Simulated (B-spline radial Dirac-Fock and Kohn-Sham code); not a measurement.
# The N6-O45O45 Auger spectrum of Bk³⁺

System: Bk³⁺, configuration [Rn] 5f8, inside a Watson sphere of charge -3 and radius 2.7 Å (a model of the Madelung potential; inside it an electron's potential energy is raised by 16.0 eV).

Calculated with a radial finite-basis atomic code, using ΔSCF Dirac-Fock with Breit, self-energy and vacuum polarisation, finite nucleus, configuration average. The two-hole levels come from diagonalising the Coulomb interaction among the jj configurations; intensities are independent-particle Coulomb rates. Kinetic energies are from the vacuum level. The model has no electron correlation. Open outer shells are spectators and are not coupled to the holes.

```tsv
kinetic energy (eV)	J	leading jj holes (weight)	leading LS term (weight)	intensity (%)
198.5	0	O4O4 (0.97)	¹S0 (0.56)	7.6
204.4	2	O4O4 (0.99)	³F2 (0.56)	21.0
213.7	4	O4O5 (0.99)	¹G4 (0.88)	46.8
214.2	1	O4O5 (1.00)	³P1 (1.00)	1.1
215.2	2	O4O5 (0.98)	³P2 (0.51)	3.3
217.4	3	O4O5 (1.00)	³F3 (1.00)	8.5
222.2	0	O5O5 (0.97)	³P0 (0.56)	0.6
226.6	2	O5O5 (1.00)	¹D2 (0.49)	6.8
228.7	4	O5O5 (0.99)	³F4 (0.88)	4.3
```

The strongest line, by its leading LS label ¹G4, lies at 213.7 eV. The mean weight of the leading component is 0.99 in jj and 0.72 in LS coupling, so jj labels describe these levels better.
